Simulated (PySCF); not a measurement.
A GIAO shielding run with PySCF 2.14 (density fitting, non-relativistic, gas phase) on Cu(py)F, C$_{5}$H$_{5}$CuFN:

```
$ OMP_NUM_THREADS=1 python probes_run.py task.json out

{"job": {"kind": "nmr", "xc": "PBE0", "basis": {"default": "pcSseg-1", "Cu": "pcSseg-2"}}, "charge": 0, "multiplicity": 1}
Cu     0.016921    -0.024448    -2.806751
N      0.006921    -0.012547    -0.923263
C      0.789534    -0.853434    -0.226360
C      0.812191    -0.874105     1.161978
C     -0.004957     0.009643     1.862316
C     -0.816827     0.881182     1.140768
C     -0.782104     0.838777    -0.246992
H      1.415488    -1.529684    -0.812330
H      1.466507    -1.577552     1.680048
H     -0.009190     0.018819     2.954288
H     -1.475354     1.592368     1.642273
H     -1.403179     1.505748    -0.849067
F      0.014680    -0.026887    -4.554689
```

Hardware: 1 thread of an Intel Xeon, shared host. The job also computes population analyses, field gradients, ring-centre shieldings.

Task: How large is the calculation?

Result: 80 electrons, 217 basis functions and 1036 auxiliary functions.

Task: How long does it take, and how much memory does it need?

Result: 96 s of wall time, with 19 SCF cycles and 5 response iterations; peak memory 1.1 GiB. Times on a shared host scatter by some tens of per cent.

Task: And these other runs on the same molecule and hardware: GIAO shielding at B3LYP/pcSseg-1 (pcSseg-2 on Cu); GIAO shielding at PBE/pcSseg-1 (pcSseg-2 on Cu); spin–spin coupling at PBE/pcJ-1 (pcSseg-1 on Cu)?

Result: B3LYP/pcSseg-1 (pcSseg-2 on Cu): 217 functions, 65 s; PBE/pcSseg-1 (pcSseg-2 on Cu): 217 functions, 110 s; PBE/pcJ-1 (pcSseg-1 on Cu): 284 functions, 120 s.
